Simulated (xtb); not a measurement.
Cl$_{2}$Sr, singlet, at a GFN2-xTB geometry (such geometries of metal compounds can be far from the true shape).

Input for xtb:
```
$ xtb mol.xyz --gfn 0 --json

# file mol.xyz
3

Sr     0.29122395    -0.61094818     0.12088586
Cl     1.08031446     1.07365832    -1.54654975
Cl    -1.73128564     0.29199055     1.27633429
```

### Question
Give the partial charges in atom order at the level GFN0-xTB in xtb.

### Answer
Sr1 0.32, Cl2 -0.16, Cl3 -0.16

### Question
Give the total energy at the level GFN0-xTB.

### Answer
-9.371572 Ha

### Question
What is the computed HOMO-LUMO gap (GFN0-xTB)?

### Answer
7.43 eV
